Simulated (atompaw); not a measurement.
## Building the PAW (atompaw) potential for Ta (PBE, scalar-relativistic).

* Element: Ta (Z = 73)
* Generator: atompaw 4.2.0.5
* Type: PAW
* Functional: PBE
* Relativity: scalar-relativistic
* Frozen core: [Kr] 4d10 4f14
* Valence charge: 13
* Reference configuration: 5s2 5p6 5d3 6s2 6p0
* Partial waves: 5s (bound): rc 1.25 bohr; 6s (bound): rc 2.00 bohr; 5p (bound): rc 2.00 bohr; 6p (bound, empty): rc 2.00 bohr; 5d (bound): rc 1.90 bohr; 5d channel at 0.95 Ry: rc 2.00 bohr
* Local potential: troulliermartins scheme with l = 3 at 0.5 Ry, radius 1.90 bohr
* Core correction: smooth core density matched at 1.45 bohr
* Augmentation charge: gaussian compensation charge, radius 1.80 bohr; PAW radius 2.00 bohr; waves and projectors: custom rrkj vanderbiltortho

All-electron outer shells of the reference configuration (PBE, scalar-relativistic, ld1.x):

```
shell  level (eV)  outermost node (bohr)  outermost maximum (bohr)
   4d     -222.19                   0.22                      0.46
   5s      -73.00                   0.54                      0.98
   5p      -39.40                   0.58                      1.13
   4f      -24.70                      –                      0.44
   6s       -5.44                   1.32                      2.78
   5d       -3.59                   0.65                      1.58
   6p       -1.39                   1.60                      3.89
```

Question: Does this generation succeed?

Answer: No. atompaw 4.2.0.5 stopped with "atompaw: The overlap operator has at least one negative eigenvalue!": the overlap operator built from these waves and projectors is not positive definite.

The atompaw run behind this lasted 14 s of wall time on one thread (processor not recorded).
